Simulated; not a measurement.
```yaml
crystal:
  periodic: [false, false, false]
  atoms:
    - {symbol: Tm, position_ang: [-0.020487, 0.022409, 0.013663]}
    - {symbol: N, position_ang: [0.651508, -0.255121, 2.209826]}
    - {symbol: C, position_ang: [1.918583, 0.001715, 1.852949]}
    - {symbol: N, position_ang: [2.240771, 0.289520, 0.717741]}
    - {symbol: H, position_ang: [0.454934, -0.425944, 3.178634]}
    - {symbol: H, position_ang: [2.671434, -0.037413, 2.721828]}
    - {symbol: H, position_ang: [3.218721, 0.478670, 0.460728]}
    - {symbol: N, position_ang: [-2.207148, 0.644240, 0.221245]}
    - {symbol: C, position_ang: [-1.945791, 1.952625, -0.000894]}
    - {symbol: N, position_ang: [-0.690765, 2.282480, -0.288528]}
    - {symbol: H, position_ang: [-3.173842, 0.509612, 0.407906]}
    - {symbol: H, position_ang: [-2.689409, 2.751555, 0.051155]}
    - {symbol: H, position_ang: [-0.482588, 3.248769, -0.449867]}
    - {symbol: N, position_ang: [-0.182214, -2.237586, -0.626650]}
    - {symbol: C, position_ang: [0.033386, -1.951023, -1.931778]}
    - {symbol: N, position_ang: [0.150924, -0.695208, -2.208387]}
    - {symbol: H, position_ang: [-0.324448, -3.177447, -0.446047]}
    - {symbol: H, position_ang: [0.106778, -2.746875, -2.746499]}
    - {symbol: H, position_ang: [0.391515, -0.477178, -3.174628]}
basis:
  gaussian: {orbitals: def2-mTZVPP}
magnetization: {spin_polarized: false, initial_magnetization: 2}
hamiltonian: {xc: {name: r2SCAN0}, dispersion: d3bjatm}
scf: {omitted_lower_state_checks: [starts]}
```

```sh
$ dft run in.yaml --threads 4 --pin off --events-out ev --progress --plain --max-ram 6963MiB
```

Output, abridged:

```
Functional definition: r2SCAN0
2674 factors; their error is unknown
mean field evaluation 1: about -41243.7731 eV, gradient 7.7e2 eV
mean field evaluation 2: about -34215.6575 eV, gradient 2.9e3 eV
mean field evaluation 4: about -40804.3859 eV, gradient 1.0e3 eV
mean field evaluation 8: about -41679.5844 eV, gradient 1.4e2 eV
mean field evaluation 16: about -41725.6271 eV, gradient 2.6e-1 eV
mean field evaluation 32: about -41725.6931 eV, gradient 1.5e0 eV
mean field -41725.70152406 eV, -1533.3912483128 hartree, gradient 1.6e-6 eV, S^2 2.000000; 0 other end points of the search recorded, 0 dependent functions left out
reference -41725.70154647 eV, -1533.3912491366 hartree; 56, 54 occupied and 262, 264 virtual orbitals, 2674 factors
Total energy: -41725.87389773 eV, -1533.3975829284 hartree
Checks for a lower state left out: starts
```

Run time 13 min (4 threads of Intel Xeon on a shared host), peak host memory 3.8 GiB.

In the def2 sets Tm takes a core potential; there is no spin–orbit coupling. With an open 4f shell the SCF may have ended on a state above the lowest.

With spin_polarized false and unpaired electrons the run is restricted open-shell.
